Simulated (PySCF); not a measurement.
# Lu(CH3)3: from a saddle point downhill

PySCF 2.14.0, RKS PBE, Lu lcecp-1-SVP with ECP60, C def2-SVP, H def2-SVP; non-relativistic Hamiltonian with scalar-relativistic core potentials where named; density fitting; no spin-orbit coupling. Relaxed within the symmetry of its start, the geometry (C3h) is

```xyz
13

Lu    0.0000    0.0000    0.0000
C     2.3433   -0.0099    0.0000
H     2.7795    0.5165   -0.8834
H     2.7795    0.5165    0.8834
H     2.7944   -1.0300    0.0000
C    -1.1631    2.0343    0.0000
H    -1.8370    2.1489   -0.8834
H    -1.8370    2.1489    0.8834
H    -0.5052    2.9350    0.0000
C    -1.1802   -2.0244    0.0000
H    -0.9425   -2.6653   -0.8834
H    -0.9425   -2.6653    0.8834
H    -2.2892   -1.9050    0.0000
```

and its lowest harmonic modes are -70, -54, -54, -47, 95, 95 cm⁻¹ (negative: unstable). It was moved along the lowest mode and relaxed again, within the group C3 that the move left.

Task: Where does it end, and how much lower?

Result: In C3, 0.106 eV lower, after 18 steps:
```xyz
13

Lu    0.0000    0.0000   -0.7922
C     2.1700   -0.0025    0.0266
H     2.9535    0.3486   -0.6860
H     2.2404    0.6706    0.9130
H     2.4839   -1.0150    0.3713
C    -1.0828    1.8805    0.0266
H    -1.7786    2.3835   -0.6860
H    -1.7010    1.6050    0.9130
H    -0.3630    2.6586    0.3713
C    -1.0872   -1.8780    0.0266
H    -1.1748   -2.7321   -0.6860
H    -0.5395   -2.2756    0.9130
H    -2.1210   -1.6437    0.3713
```

Task: How do the contacts change?

Result: 
```csv
contact,saddle (Å),end (Å)
Lu1–C2 (CH3),2.343,2.319
Lu1–C6 (CH3),2.343,2.319
Lu1–C10 (CH3),2.343,2.319
```


Task: Is the end a minimum?

Result: Probably not: 3 of the modes stay unstable (below −25 cm⁻¹), though so soft as to be near the noise; lowest modes -44, -44, -38, 83, 112, 112 cm⁻¹.

An lcecp potential fixes the number of 4f electrons, so in runs with it no electron can move into or out of that shell.

State: singlet in the valence, with the 4f electrons in the core potential.

Run times: 4 timed runs behind this (inputs of 13 atoms) needed 50 s to 3.7 min of wall time each, on 2 threads of Arm Neoverse V1. The hosts were shared with other jobs.
